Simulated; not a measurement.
Problem. The mean radii <r> (bohr) of the occupied orbitals of an atom or ion are listed with their occupations. Calculated with a radial shooting solver on a logarithmic mesh with Libxc functionals: Dirac Kohn-Sham, LDA (Slater exchange, Perdew-Wang correlation), spin-unpolarised, spherical densities, finite nucleus; Fermi nuclear charge, rms radius of each element as measured or else 0.836 A^(1/3) + 0.57 fm.

| orbital | occ. | <r> |
|---|---|---|
| 1s1/2 | 2 | 0.01089 |
| 2s1/2 | 2 | 0.04473 |
| 2p1/2 | 2 | 0.03524 |
| 2p3/2 | 4 | 0.04758 |
| 3s1/2 | 2 | 0.1177 |
| 3p1/2 | 2 | 0.1093 |
| 3p3/2 | 4 | 0.1313 |
| 3d3/2 | 4 | 0.1122 |
| 3d5/2 | 6 | 0.1184 |
| 4s1/2 | 2 | 0.2530 |
| 4p1/2 | 2 | 0.2489 |
| 4p3/2 | 4 | 0.2900 |
| 4d3/2 | 4 | 0.2822 |
| 4d5/2 | 6 | 0.2935 |
| 4f5/2 | 6 | 0.2738 |
| 4f7/2 | 8 | 0.2792 |
| 5s1/2 | 2 | 0.5063 |
| 5p1/2 | 2 | 0.5175 |
| 5p3/2 | 4 | 0.6018 |
| 5d3/2 | 4 | 0.6468 |
| 5d5/2 | 6 | 0.6741 |
| 6s1/2 | 2 | 1.085 |
| 6p1/2 | 2 | 1.184 |
| 6p3/2 | 4 | 1.449 |
| 5f5/2 | 6 | 0.8543 |
| 5f7/2 | 8 | 0.8790 |
| 7s1/2 | 1 | 2.985 |
| 6d3/2 | 4 | 2.229 |
| 7p1/2 | 1 | 3.959 |

Name the element and its charge. Open shells, if any, fill j = l - 1/2 first.

Solution. Z = 106, seaborgium, charge 0: Sg in [Rn] 5f14 6d4 7s1 7p1. The 1s radius gives Z: for a bare nucleus <r> = (2 gamma + 1)/(2Z) with gamma = sqrt(1 - (Z/c)^2), 0.0107 bohr for Z = 106, and screening makes it slightly larger (0.01089 here). The occupations add up to 106, and the charge is Z minus that.

Time and hardware: the run behind this took 0.26 s on one thread (processor not recorded).
